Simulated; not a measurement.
Values are calculated unless marked as measured or tabulated.
Rf4+, 100 electrons, occupied as [Hg] 5f14 6p5.5 6d0.5 (fractional occupations, a model configuration). Level of theory: scalar-relativistic Kohn-Sham, r2SCAN, spin-unpolarised, spherical densities, finite nucleus; meta-GGA in the generalised Kohn-Sham scheme; Fermi nuclear charge, rms radius 5.95 fm (estimated from 0.836 A^(1/3) + 0.57 fm) (a radial shooting solver on a logarithmic mesh with Libxc functionals).

Local quantities along the radius. ELF = 1/(1 + alpha^2) is the electron localisation function; alpha = (tau - tau_W)/tau_unif compares the Pauli kinetic energy density with that of the uniform gas. tau is taken from the large components.

```
   r/bohr * ELF (the largest magnitude, 0.999, reaches the edge; | marks zero)
 0.001461 |                                                      *
 0.002013 |                                                      *
  0.00275 |                                                      *
 0.003756 |                                                      *
 0.005173 |                                                     *
 0.007067 |                                                  *
 0.009732 |                                     *
   0.0133 |                    *
  0.01831 |                   *
  0.02501 |                                 *
  0.03445 |                                        *
  0.04706 |                              *
  0.06481 |                  *
  0.08854 |                                 *
   0.1219 |                                  *
   0.1666 |                 *
   0.2276 |                                  *
   0.3134 |                                 *
   0.4281 |               *
   0.5896 |                                  *
   0.8055 |                             *
    1.109 |                         *
    1.515 |                          *
    2.087 |            *
    2.851 |*
    3.926 *
    5.364 *
```

On this mesh the ELF has minima near r = 0.016, 0.065, 0.17, 0.43 bohr, which separate the shells, and maxima near 0.034 (0.75), 0.10 (0.70), 0.27 (0.71), 0.59 (0.63), 1.3 (0.51).

Time and hardware: the run behind this took 0.18 s on one thread (processor not recorded).
